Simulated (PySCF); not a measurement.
Members of one series of related molecules.

All values: CAM-B3LYP/def2-SVPD (PySCF) at PBE0-D3(BJ)/def2-SVP geometries, gas phase, one conformer each. Core orbitals are frozen in the response; Δα² is half the sum of the squared differences of the principal polarisabilities. The calculation is non-relativistic, for bromine too.

Question: Rank by HOMO energy, lowest first.
A. `Nc1ccc(nc1)B(O)O`
B. `c1cc(B(O)O)ncc1Br`
C. `n1c(ccc(C)c1)B(O)O`
D. `OB(O)c1ccc(S)cn1`

Answer: B (-8.92 eV), C (-8.66 eV), D (-7.98 eV), A (-7.60 eV).

Question: Rank by vertical ionisation energy (ΔSCF), lowest first.
A. `OB(O)C1=NC=C(S)C=C1`
B. `c1c(B(O)O)ncc(c1)Br`
C. `Nc1ccc(B(O)O)nc1`
D. `B(O)(c1ncc(cc1)C)O`

Answer: C (8.27 eV), A (8.68 eV), D (9.31 eV), B (9.63 eV).

Question: Rank by mean static polarisability, highest first.
A. `OB(O)C1=NC=C(S)C=C1`
B. `NC1=CN=C(B(O)O)C=C1`
C. `c1(Br)cnc(B(O)O)cc1`

Answer: A (16.17 Å³), C (15.89 Å³), B (14.39 Å³).

All values together:

| SMILES | formula | μ (D) | HOMO (eV) | LUMO (eV) | α (Å³) | Δα (Å³) | electrons | α per electron (Å³) | ΔSCF removal energy (eV) |
| --- | --- | --- | --- | --- | --- | --- | --- | --- | --- |
| OB(O)c1ccc(S)cn1 | C5H6BNO2S | 2.36 | -7.98 | -0.29 | 16.17 | 11.95 | 80 | 0.202 | 8.68 |
| OB(O)c1ccc(Br)cn1 | C5H5BBrNO2 | 3.97 | -8.92 | -0.77 | 15.89 | 11.52 | 98 | 0.162 | 9.63 |
| Nc1ccc(B(O)O)nc1 | C5H7BN2O2 | 4.19 | -7.60 | 0.14 | 14.39 | 10.56 | 72 | 0.200 | 8.27 |
| Cc1ccc(B(O)O)nc1 | C6H8BNO2 | 2.80 | -8.66 | -0.16 | 14.46 | 9.41 | 72 | 0.201 | 9.31 |

Conformers: `[OH:1][B:2]([OH:3])[c:4]1[cH:5][cH:6][c:7]([SH:8])[cH:9][n:10]1` with H–O1–B2–O3 174°, O1–B2–O3–H -2°, C6–C7–S8–H -179°; `[OH:1][B:2]([OH:3])[c:4]1[cH:5][cH:6][c:7]([Br:8])[cH:9][n:10]1` with H–O1–B2–O3 180°, O1–B2–O3–H 180°; `[NH2:1][c:2]1[cH:3][cH:4][c:5]([B:6]([OH:7])[OH:8])[n:9][cH:10]1` with C5–B6–O7–H 0°, C5–B6–O8–H 180°; `[CH3:1][c:2]1[cH:3][cH:4][c:5]([B:6]([OH:7])[OH:8])[n:9][cH:10]1` with C5–B6–O7–H 0°, C5–B6–O8–H 180°.

Time and hardware: 4 timed runs behind this (TDDFT CAM-B3LYP/def2-SVPD; inputs of 15 to 18 atoms) needed 2.8 to 11 min of wall time each, on one thread of Arm Neoverse N1 or Arm Neoverse V1. The hosts were shared with other jobs.
